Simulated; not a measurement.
The numbers below are computed, except where a source is named.
Kinetic energies: the exact non-interacting value of the Kohn-Sham orbitals and orbital-free approximations, in hartree. Species: Se4+ [Ar] 3d10 4s2; Cs [Xe] 6s1; No2+ [Rn] 5f14; Pb3+ [Xe] 4f14 5d10 6s1. Code: a radial shooting solver on a logarithmic mesh with Libxc functionals. Model: non-relativistic Kohn-Sham, PBE, spin-polarised, spherical densities, point nucleus. Every spin shell is full or empty, so the densities are truly spherical. Functionals are evaluated on that one density, not self-consistently.

\begin{tabular}{lrrrr}
functional & Se4+ & Cs & No2+ & Pb3+ \\ \hline
exact & 2395.98 & 7553.42 & 32788.0 & 19521.5 \\
Thomas-Fermi & 2251.5 & 7163.0 & 31393 & 18628 \\
von Weizsacker & 1135.8 & 3042.6 & 10692 & 6854.5 \\
TF + vW & 3387.4 & 10206 & 42084 & 25483 \\
TF + vW/9 & 2377.7 & 7501.1 & 32581 & 19390 \\
TF + vW/5 & 2478.7 & 7771.5 & 33531 & 19999 \\
LC94 & 2395.9 & 7556.9 & 32801 & 19527 \\
revAPBEK & 2403.2 & 7573.3 & 32846 & 19558 \\
Perdew 92 & 2378.0 & 7501.7 & 32583 & 19391 \\
PG1 & 2819.8 & 8647.5 & 36494 & 21921 \\
Ernzerhof & 2386.4 & 7520.8 & 32641 & 19430 \\
\end{tabular}

Cost: 4 timed runs behind this took 0.14 to 0.27 s of wall time each, on one thread (processor not recorded).
